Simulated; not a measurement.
Md+, configuration [Rn] 5f13 6f1 (not the ground configuration).

Calculated with a radial shooting solver on a logarithmic mesh with Libxc functionals: scalar-relativistic Kohn-Sham, r2SCAN, spin-unpolarised, spherical densities, finite nucleus; meta-GGA in the generalised Kohn-Sham scheme; Fermi nuclear charge, rms radius 5.89 fm (estimated from 0.836 A^(1/3) + 0.57 fm).

Energy parts (Ry):
| part | energy |
|---|---|
| total | -71224.2514 |
| kinetic | 87518.2670 |
| electron-nucleus | -183709.6943 |
| Hartree | 26088.6893 |
| exchange-correlation | -1121.5134 |

Orbitals (lengths in bohr, moments of r in powers of bohr; r(90%) holds 90 % of the orbital's charge):
| orbital | occ. | eigenvalue (Ry) | r(90%) |
|---|---|---|---|
| 1s | 2 | -10758.40 | 0.0221 |
| 2s | 2 | -2091.037 | 0.0777 |
| 2p | 6 | -1672.717 | 0.0779 |
| 3s | 2 | -544.9377 | 0.188 |
| 3p | 6 | -430.9248 | 0.202 |
| 3d | 10 | -345.7484 | 0.190 |
| 4s | 2 | -147.2046 | 0.392 |
| 4p | 6 | -110.0198 | 0.432 |
| 4d | 10 | -77.39271 | 0.457 |
| 4f | 14 | -44.66059 | 0.459 |
| 5s | 2 | -34.57254 | 0.785 |
| 5p | 6 | -22.69334 | 0.898 |
| 5d | 10 | -11.45218 | 1.06 |
| 6s | 2 | -5.48782 | 1.76 |
| 6p | 6 | -2.76592 | 2.27 |
| 5f | 13 | -1.24687 | 1.73 |
| 7s | 0 | -0.87874 | 4.85 |
| 6d | 0 | -0.67652 | 4.27 |
| 7p | 0 | -0.51116 | 6.94 |
| 6f | 1 | -0.17179 | 13.1 |

The highest occupied level is 6f at -2.337 eV. The configuration is held as typed, so some empty levels lie below it. The electron density at the nucleus is 1.495e+07 e/bohr^3 (large components only). Summed over all electrons, <r^2> = 143.8 bohr^2, which gives a Langevin (diamagnetic) susceptibility term of -114 x 10^-6 cm^3/mol.

Run time: the run behind this took 0.27 s on one thread (processor not recorded).
